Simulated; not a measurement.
Consider the formal loss of a carbene: `F[CH2][ZnH]` → `[CH2]` (triplet) + `[F][ZnH]`.

Computed with an electronic-structure code on PBE0-D4/def2-TZVP structures; ΔE is electronic, products minus reactants. CBS: MP2 limit from def2 TZ/QZ plus the TZ coupled-cluster correction, frozen cores. This one scheme is used for every species. Triplets are unrestricted, without spin–orbit coupling. Scalar relativity is left out up to krypton.

| level | ΔE (kJ/mol) |
| --- | --- |
| MP2/def2-SVP | 238.5 |
| HF/CBS(def2) | 102.6 |

(1) What does CCSD(T)/CBS give? (An estimate is asked.)

Largest T1 diagnostic among the species: 0.018.

Answers

(1) The program gave: +252.1 kJ/mol. The listed levels differ from it by -13.6, -149.5 kJ/mol.

The D4 term adds +6.4 kJ/mol with B3LYP and +3.3 kJ/mol with PBE0; it sums over pairs of atoms, weighted by their polarisabilities, and B3LYP, whose exchange is more repulsive, gets the larger term. In def2-TZVPP, CCSD(T) changes the Hartree–Fock value by +138.6 kJ/mol (the triples alone add +12.1 kJ/mol) and MP2 by +143.3 kJ/mol.

B3LYP here is the variant with VWN-RPA as its local correlation; programs differ in this.

Wall times of runs on species here (3 to 6 atoms): CCSD(T)/def2-SVP single point, 0.46 s; PBE0-D4/def2-TZVP vibrational analysis (3 runs), 1.9 to 54 s each. They ran on 2 threads of AMD EPYC 7R13 or Intel Xeon Platinum 8175M. The hosts were shared, so the times are rough. The program was a development build.
